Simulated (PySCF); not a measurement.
PySCF job for B(Br)(Me)(NH2) (CH5BBrN), SMILES CB(Br)N, HF/def2-TZVP. Geometry: B3LYP-D3(BJ)/def2-SVP. This is a generated structure with no PubChem entry under its InChIKey; it may be hypothetical. The values are those of a single conformer.

```python
import numpy as np
from pyscf import gto, scf, dft, lo
from pyscf.data import radii
from pyscf.prop.polarizability import rks as pol

mol = gto.M(
    atom='''
    B     0.08528341   -0.94999663   -0.00000000
    Br   -0.04368123    1.01113160    0.00000000
    C    -1.23782889   -1.79504232   -0.00000000
    H    -1.85199540   -1.54666835    0.88169827
    H    -1.05664007   -2.88232340    0.00000000
    H    -1.85199540   -1.54666836   -0.88169827
    N     1.36506703   -1.49490620    0.00000000
    H     1.52612633   -2.49573578    0.00000001
    H     2.20843472   -0.93362982   -0.00000000
    ''',
    basis='def2-TZVP',
    charge=0,
    spin=0,
    symmetry=True,
    max_memory=1600,
    verbose=4,
)
mf = scf.RHF(mol).density_fit(auxbasis='def2-universal-jkfit')
mf.conv_tol = 1e-10
mf.max_cycle = 100
mf.kernel()
mf.analyze()

# [left out here: the lines that compute and print the populations, bond orders and multipoles]
```

Log of the run:

```
PySCF version 2.14.0

[INPUT] verbose = 4
[INPUT] num. atoms = 9
[INPUT] num. electrons = 58
[INPUT] charge = 0
[INPUT] spin (= nelec alpha-beta = 2S) = 0
[INPUT] symmetry True subgroup None
[INPUT] Mole.unit = angstrom
[INPUT] Symbol           X                Y                Z      unit          X                Y                Z       unit  Magmom
[INPUT]  1 B      0.085283410000  -0.949996630000   0.000000000000 AA    0.161162287869  -1.795233449960   0.000000000000 Bohr   0.0
[INPUT]  2 Br    -0.043681230000   1.011131600000   0.000000000000 AA   -0.082545561484   1.910761799893   0.000000000000 Bohr   0.0
[INPUT]  3 C     -1.237828890000  -1.795042320000   0.000000000000 AA   -2.339157591174  -3.392138366804   0.000000000000 Bohr   0.0
[INPUT]  4 H     -1.851995400000  -1.546668350000   0.881698270000 AA   -3.499764089954  -2.922779587033   1.666168254803 Bohr   0.0
[INPUT]  5 H     -1.056640070000  -2.882323400000   0.000000000000 AA   -1.996760344541  -5.446801828425   0.000000000000 Bohr   0.0
[INPUT]  6 H     -1.851995400000  -1.546668360000  -0.881698270000 AA   -3.499764089954  -2.922779605930  -1.666168254803 Bohr   0.0
[INPUT]  7 N      1.365067030000  -1.494906200000   0.000000000000 AA    2.579602828373  -2.824963299914   0.000000000000 Bohr   0.0
[INPUT]  8 H      1.526126330000  -2.495735780000   0.000000010000 AA    2.883960795188  -4.716257103478   0.000000018897 Bohr   0.0
[INPUT]  9 H      2.208434720000  -0.933629820000   0.000000000000 AA    4.173336784781  -1.764304661527   0.000000000000 Bohr   0.0

nuclear repulsion = 217.26108567893
point group symmetry = Cs
symmetry origin: [ 1.62907425e-09 -5.86466765e-09  3.25814849e-10]
symmetry axis x: [ 1.00000000e+00 -2.91873149e-09  4.24300549e-10]
symmetry axis y: [-2.91873149e-09 -1.00000000e+00  1.71870609e-10]
symmetry axis z: [-4.24300549e-10  1.71870638e-10  1.00000000e+00]
num. orbitals of irrep A' = 116
num. orbitals of irrep A" = 55
number of shells = 69
number of NR pGTOs = 281
number of NR cGTOs = 171
basis = def2-TZVP
ecp = {}


[settings echo left out]
init E= -2691.85119267828
HOMO (A") = -0.32483543538871  LUMO (A') = 0.0735698050456719  gap/eV = 10.84116
cycle= 1 E= -2692.43076418858  delta_E= -0.58  |g|= 0.362  |ddm|= 2.05
HOMO (A') = -0.381627780738093  LUMO (A') = 0.0984632182058007  gap/eV = 13.06394
cycle= 2 E= -2692.47345360636  delta_E= -0.0427  |g|= 0.116  |ddm|= 0.418
HOMO (A') = -0.39795775973721  LUMO (A') = 0.110191353834594  gap/eV = 13.82744
cycle= 3 E= -2692.47757914668  delta_E= -0.00413  |g|= 0.0472  |ddm|= 0.125
HOMO (A') = -0.399943687672724  LUMO (A') = 0.109557835883052  gap/eV = 13.86424
cycle= 4 E= -2692.4783349388  delta_E= -0.000756  |g|= 0.00989  |ddm|= 0.0546
HOMO (A') = -0.398786979680182  LUMO (A') = 0.109609587039699  gap/eV = 13.83418
cycle= 5 E= -2692.47837558341  delta_E= -4.06e-05  |g|= 0.00253  |ddm|= 0.014
HOMO (A') = -0.398805069409519  LUMO (A') = 0.109645816542049  gap/eV = 13.83565
cycle= 6 E= -2692.47838034838  delta_E= -4.76e-06  |g|= 0.000875  |ddm|= 0.00524
HOMO (A') = -0.398998774650465  LUMO (A') = 0.109636400811937  gap/eV = 13.84067
cycle= 7 E= -2692.47838086414  delta_E= -5.16e-07  |g|= 0.000297  |ddm|= 0.00171
HOMO (A') = -0.398988939121537  LUMO (A') = 0.109646932420766  gap/eV = 13.84069
cycle= 8 E= -2692.47838092821  delta_E= -6.41e-08  |g|= 6.91e-05  |ddm|= 0.000616
HOMO (A') = -0.398984918826926  LUMO (A') = 0.109644431325364  gap/eV = 13.84051
cycle= 9 E= -2692.47838093112  delta_E= -2.91e-09  |g|= 2.79e-05  |ddm|= 0.000123
HOMO (A') = -0.398989435954157  LUMO (A') = 0.109645641256471  gap/eV = 13.84067
cycle= 10 E= -2692.47838093146  delta_E= -3.41e-10  |g|= 6.52e-06  |ddm|= 4.4e-05
HOMO (A') = -0.398988074146708  LUMO (A') = 0.109645477665332  gap/eV = 13.84062
cycle= 11 E= -2692.47838093149  delta_E= -2.91e-11  |g|= 1.33e-06  |ddm|= 1.34e-05
HOMO (A') = -0.398988188300187  LUMO (A') = 0.109645478582038  gap/eV = 13.84063
Extra cycle  E= -2692.47838093149  delta_E= 1.36e-12  |g|= 5.59e-07  |ddm|= 1.97e-06
converged SCF energy = -2692.47838093149
**** SCF Summaries ****
Total Energy =                       -2692.478380931491756
Nuclear Repulsion Energy =             217.261085678929817
One-electron Energy =                -4177.894194639912712
Two-electron Energy =                 1268.154728029491253
Two-electron Coulomb Energy =         1375.364972426552185
DFT Exchange-Correlation Energy =     -107.210244397060933
HOMO-LUMO gap [eV] =                    13.840627052300329
Wave-function symmetry = A'
occupancy for each irrep:     A'   A"
                              22    7
**** MO energy ****
MO #1 (A' #1), energy= -489.993326522489 occ= 2
MO #2 (A' #2), energy= -65.1362245427285 occ= 2
MO #3 (A' #3), energy= -58.4909669255962 occ= 2
MO #4 (A" #1), energy= -58.4904270566415 occ= 2
MO #5 (A' #4), energy= -58.490272291372 occ= 2
MO #6 (A' #5), energy= -15.5683052253448 occ= 2
MO #7 (A' #6), energy= -11.2078210323341 occ= 2
[...]
 ** Mulliken pop on meta-lowdin orthogonal AOs  **
 ** Mulliken pop  **
pop of  0 B 1s            1.99991
pop of  0 B 2s            0.76206
pop of  0 B 3s            0.00504
pop of  0 B 4s            0.00046
pop of  0 B 5s            0.00070
pop of  0 B 2px           0.79623
pop of  0 B 2py           0.68315
pop of  0 B 2pz           0.41507
pop of  0 B 3px           0.00714
pop of  0 B 3py           0.00782
pop of  0 B 3pz           0.00131
pop of  0 B 4px           0.00131
pop of  0 B 4py           0.00117
pop of  0 B 4pz           0.00027
pop of  0 B 3dxy          0.00274
pop of  0 B 3dyz          0.00333
pop of  0 B 3dz^2         0.00252
pop of  0 B 3dxz          0.00492
pop of  0 B 3dx2-y2       0.00361
pop of  0 B 4dxy          0.00049
pop of  0 B 4dyz          0.00012
pop of  0 B 4dz^2         0.00006
pop of  0 B 4dxz          0.00005
pop of  0 B 4dx2-y2       0.00067
pop of  0 B 4f-3          0.00105
pop of  0 B 4f-2          0.00005
pop of  0 B 4f-1          0.00055
pop of  0 B 4f+0          0.00043
pop of  0 B 4f+1          0.00044
pop of  0 B 4f+2          0.00010
pop of  0 B 4f+3          0.00032
pop of  1 Br 1s           1.99997
pop of  1 Br 2s           1.99949
pop of  1 Br 3s           1.99831
pop of  1 Br 4s           1.87499
pop of  1 Br 5s           0.00314
pop of  1 Br 6s           0.00189
pop of  1 Br 2px          1.99999
pop of  1 Br 2py          1.99999
pop of  1 Br 2pz          1.99999
pop of  1 Br 3px          1.99992
pop of  1 Br 3py          1.99987
pop of  1 Br 3pz          1.99992
pop of  1 Br 4px          1.96240
pop of  1 Br 4py          1.43047
pop of  1 Br 4pz          1.91531
pop of  1 Br 5px          0.00336
pop of  1 Br 5py          0.00275
pop of  1 Br 5pz          0.00123
pop of  1 Br 6px          0.00030
pop of  1 Br 6py          0.00012
pop of  1 Br 6pz          0.00034
pop of  1 Br 3dxy         1.99997
pop of  1 Br 3dyz         1.99997
pop of  1 Br 3dz^2        1.99997
pop of  1 Br 3dxz         1.99997
pop of  1 Br 3dx2-y2      1.99996
pop of  1 Br 4dxy         0.00080
pop of  1 Br 4dyz         0.00153
pop of  1 Br 4dz^2        0.00216
pop of  1 Br 4dxz         0.00011
pop of  1 Br 4dx2-y2      0.00751
pop of  1 Br 5dxy         0.00061
pop of  1 Br 5dyz         0.00013
pop of  1 Br 5dz^2        0.00004
pop of  1 Br 5dxz         0.00007
pop of  1 Br 5dx2-y2      0.00010
pop of  1 Br 6dxy         0.00002
pop of  1 Br 6dyz         0.00001
pop of  1 Br 6dz^2        0.00000
pop of  1 Br 6dxz         0.00001
pop of  1 Br 6dx2-y2      0.00001
pop of  1 Br 4f-3         0.00060
pop of  1 Br 4f-2         0.00002
pop of  1 Br 4f-1         0.00029
pop of  1 Br 4f+0         0.00008
pop of  1 Br 4f+1         0.00001
pop of  1 Br 4f+2         0.00017
pop of  1 Br 4f+3         0.00018
pop of  2 C 1s            1.99999
pop of  2 C 2s            1.02721
pop of  2 C 3s            0.00208
pop of  2 C 4s            0.00172
pop of  2 C 5s            0.00002
pop of  2 C 2px           1.15662
pop of  2 C 2py           1.10628
pop of  2 C 2pz           1.10588
pop of  2 C 3px           0.00166
pop of  2 C 3py           0.00282
pop of  2 C 3pz           0.00117
pop of  2 C 4px           0.00041
pop of  2 C 4py           0.00048
pop of  2 C 4pz           0.00039
pop of  2 C 3dxy          0.00165
pop of  2 C 3dyz          0.00086
pop of  2 C 3dz^2         0.00170
pop of  2 C 3dxz          0.00123
pop of  2 C 3dx2-y2       0.00134
pop of  2 C 4dxy          0.00010
pop of  2 C 4dyz          0.00007
pop of  2 C 4dz^2         0.00013
pop of  2 C 4dxz          0.00044
pop of  2 C 4dx2-y2       0.00057
pop of  2 C 4f-3          0.00084
pop of  2 C 4f-2          0.00006
pop of  2 C 4f-1          0.00028
pop of  2 C 4f+0          0.00002
pop of  2 C 4f+1          0.00117
pop of  2 C 4f+2          0.00002
pop of  2 C 4f+3          0.00014
pop of  3 H 1s            0.87571
pop of  3 H 2s            0.00422
pop of  3 H 3s            0.00175
pop of  3 H 2px           0.00047
pop of  3 H 2py           0.00005
pop of  3 H 2pz           0.00068
pop of  4 H 1s            0.89817
pop of  4 H 2s            0.00386
pop of  4 H 3s            0.00156
pop of  4 H 2px           0.00002
pop of  4 H 2py           0.00121
pop of  4 H 2pz           0.00000
pop of  5 H 1s            0.87571
pop of  5 H 2s            0.00422
pop of  5 H 3s            0.00175
pop of  5 H 2px           0.00047
pop of  5 H 2py           0.00005
pop of  5 H 2pz           0.00068
pop of  6 N 1s            1.99999
pop of  6 N 2s            1.23808
pop of  6 N 3s            0.00179
pop of  6 N 4s            0.00151
pop of  6 N 5s            0.00001
pop of  6 N 2px           1.30071
pop of  6 N 2py           1.24125
pop of  6 N 2pz           1.67697
pop of  6 N 3px           0.00117
pop of  6 N 3py           0.00218
pop of  6 N 3pz           0.01677
pop of  6 N 4px           0.00108
pop of  6 N 4py           0.00155
pop of  6 N 4pz           0.00004
pop of  6 N 3dxy          0.00181
pop of  6 N 3dyz          0.00004
pop of  6 N 3dz^2         0.00291
pop of  6 N 3dxz          0.00009
pop of  6 N 3dx2-y2       0.00196
pop of  6 N 4dxy          0.00019
pop of  6 N 4dyz          0.00001
pop of  6 N 4dz^2         0.00019
pop of  6 N 4dxz          0.00003
pop of  6 N 4dx2-y2       0.00022
pop of  6 N 4f-3          0.00113
pop of  6 N 4f-2          0.00001
pop of  6 N 4f-1          0.00040
pop of  6 N 4f+0          0.00034
pop of  6 N 4f+1          0.00042
pop of  6 N 4f+2          0.00001
pop of  6 N 4f+3          0.00018
pop of  7 H 1s            0.74458
pop of  7 H 2s            0.00603
pop of  7 H 3s            0.00366
pop of  7 H 2px           0.00004
pop of  7 H 2py           0.00104
pop of  7 H 2pz           0.00126
pop of  8 H 1s            0.73858
pop of  8 H 2s            0.00662
pop of  8 H 3s            0.00384
pop of  8 H 2px           0.00073
pop of  8 H 2py           0.00037
pop of  8 H 2pz           0.00118
 [note: PySCF takes these on meta-Lowdin orbitals]
 ** Mulliken atomic charges  **
charge of    0B =      0.29692
charge of    1Br =     -0.20803
charge of    2C =     -0.41736
charge of    3H =      0.11713
charge of    4H =      0.09518
charge of    5H =      0.11713
charge of    6N =     -0.49305
charge of    7H =      0.24339
charge of    8H =      0.24868
Dipole moment(X, Y, Z, Debye):  1.21764, -2.68271,  0.00000
Mulliken charges [ 0.3068 -0.2358 -0.4097  0.1302  0.1013  0.1302 -0.5467  0.2577  0.2659] spin [0. 0. 0. 0. 0. 0. 0. 0. 0.]
lowdin charges [-0.9691  0.4017 -0.2577  0.1445  0.1297  0.1445  0.0348  0.1858  0.1859] spin [0. 0. 0. 0. 0. 0. 0. 0. 0.]
meta_lowdin charges [ 0.2969 -0.208  -0.4174  0.1171  0.0952  0.1171 -0.493   0.2434  0.2487] spin [0. 0. 0. 0. 0. 0. 0. 0. 0.]
IAO charges [ 0.3339 -0.1667 -0.5362  0.146   0.1231  0.146  -0.6079  0.2779  0.2838] spin [0. 0. 0. 0. 0. 0. 0. 0. 0.]
bond order B1-Br2: Mayer 1.145, Wiberg (Lowdin) 1.858
bond order B1-C3: Mayer 1.028, Wiberg (Lowdin) 1.323
bond order Br2-C3: Mayer -0.036, Wiberg (Lowdin) 0.103
bond order B1-H4: Mayer 0.018, Wiberg (Lowdin) 0.126
bond order C3-H4: Mayer 0.958, Wiberg (Lowdin) 0.861
bond order B1-H5: Mayer 0.001, Wiberg (Lowdin) 0.117
bond order C3-H5: Mayer 0.970, Wiberg (Lowdin) 0.872
bond order B1-H6: Mayer 0.018, Wiberg (Lowdin) 0.126
bond order C3-H6: Mayer 0.958, Wiberg (Lowdin) 0.861
bond order B1-N7: Mayer 1.370, Wiberg (Lowdin) 1.871
bond order Br2-N7: Mayer -0.015, Wiberg (Lowdin) 0.110
bond order C3-N7: Mayer -0.012, Wiberg (Lowdin) 0.117
bond order B1-H8: Mayer 0.016, Wiberg (Lowdin) 0.135
bond order N7-H8: Mayer 0.908, Wiberg (Lowdin) 0.891
bond order B1-H9: Mayer 0.019, Wiberg (Lowdin) 0.135
bond order N7-H9: Mayer 0.905, Wiberg (Lowdin) 0.894
dipole / D [ 1.2176 -2.6827  0.    ] traceless quadrupole (Buckingham) / D A [[ 2.5001 -3.3715  0.    ]
 [-3.3715  2.2182 -0.    ]
 [ 0.     -0.     -4.7183]]
ESP charges [ 0.6411 -0.277  -0.575   0.1373  0.1454  0.1373 -1.0504  0.4296  0.4118]
Isotropic polarizability 50.3562853968
Polarizability anisotropy 17.1249182477
 [note: both in bohr^3; PySCF takes this anisotropy from the diagonal elements only, leaving out xy = -1.537, so the rotation-invariant value is slightly larger]
```

The run converged.
